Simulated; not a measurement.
A set of 12 reactions (carbene extrusion), with CCSD(T)/CBS values in kJ/mol:

```tsv
reaction	ΔE
`CC1=C[SiH]1F` → `F[SiH]1C=C1` + `[CH2]` (triplet)	455.0
`BN=CBCF` → `BC=NB` + `[CH]F`	406.4
`CCC(N)F` → `[CH2]` (triplet) + `CC(N)F`	435.6
`CBNCF` → `CBN` + `[CH]F`	364.0
`BCC(F)Cl` → `BCCl` + `[CH]F`	393.1
`C[S][Mg][NH2]` → `[CH2]` (triplet) + `[NH2][Mg][SH]`	402.3
`CN[Si](F)(Cl)OC` → `[CH2]` (triplet) + `CN[Si](O)(F)Cl`	380.0
`CCCOC(=O)OC` → `CCOC(=O)OC` + `[CH2]` (triplet)	435.3
`FC(F)CBr` → `FCBr` + `[CH]F`	413.6
`C=CC[SiH3]` → `C=C[SiH3]` + `[CH2]` (triplet)	441.8
`FC(F)CBr` → `F[C]F` + `CBr`	245.5
`BCC(F)Cl` → `BC(F)Cl` + `[CH2]` (triplet)	451.1
```

Computed with an electronic-structure code on PBE0-D4/def2-TZVP structures; ΔE is electronic, products minus reactants. CBS: MP2 limit from def2 TZ/QZ plus the TZ coupled-cluster correction, frozen cores. This one scheme is used for every species. Functionals use def2-TZVPP. B3LYP here is the variant with VWN-RPA as its local correlation; programs differ in this. Triplets are unrestricted, without spin–orbit coupling. For Br, Mg outer-core shells are correlated without core-valence functions, which leaves a few kJ/mol of doubt a bond. Scalar relativity is left out up to krypton. Each species was taken in one conformer, which may not be the lowest. Close contacts that the SMILES don't draw, and that count in the energies: Cl···B 2.15 Å in `BC(F)Cl`.

Give the mean, mean absolute and largest difference (level minus CCSD(T)/CBS, kJ/mol) for: PBE-D4, r2SCAN-D4, PBE0-D4, B3LYP-D4, ωB97X-V, ωB97M-V, PBE0, HF/def2-TZVPP, SCS-MP2/def2-TZVPP, CCSD/def2-TZVPP, CCSD(T)/def2-TZVPP, MP2/def2-QZVPP, SCS-MP2/def2-QZVPP, HF/CBS(def2). (An estimate is asked.)

The calculation gave: 
```tsv
level	mean	mean absolute	largest
PBE-D4	8.6	10.5	22.7
r2SCAN-D4	-4.9	22.2	-31.8
PBE0-D4	8.3	11.7	29.1
B3LYP-D4	-4.8	5.6	-11.4
ωB97X-V	9.3	9.3	16.5
ωB97M-V	0.6	2.4	-7.0
PBE0	2.9	11.9	24.3
HF/def2-TZVPP	-101.0	101.0	-150.4
SCS-MP2/def2-TZVPP	2.9	2.9	5.4
CCSD/def2-TZVPP	-15.8	15.8	-25.5
CCSD(T)/def2-TZVPP	-8.9	8.9	-13.6
MP2/def2-QZVPP	14.4	14.4	26.8
SCS-MP2/def2-QZVPP	8.5	8.5	13.0
HF/CBS(def2)	-101.3	101.3	-150.2
```

The largest T1 diagnostic in the set is 0.018, for `[CH]F` (customary mark 0.02).

CCSD(T)/CBS is a level of theory with its own doubt, and the functionals carry their triple-zeta basis error, so these figures describe this set and don't rank the functionals.

Wall-clock times of runs on species here (3 to 18 atoms): PBE-D4/def2-TZVPP single point (25 runs), 0.5 to 14 s each on 2 to 4 threads, plus one NVIDIA H100 GPU for 3 of the runs; B97M-V/def2-TZVPP single point (17 runs), 1.1 to 13 s each on 2 to 4 threads, plus one NVIDIA H100 GPU for one of the runs; CCSD(T)/def2-QZVPP single point (3 runs), 5.5 to 17 s each on 2 threads, plus one NVIDIA H100 GPU for one of the runs; PBE0-D4/def2-TZVP vibrational analysis (16 runs), 1.9 s to 3.1 min each on 2 to 4 threads. They ran on various AMD EPYC, Arm Neoverse and Intel Xeon processors (where recorded). Some hosts and some GPUs were shared with other jobs. The program was a development build.
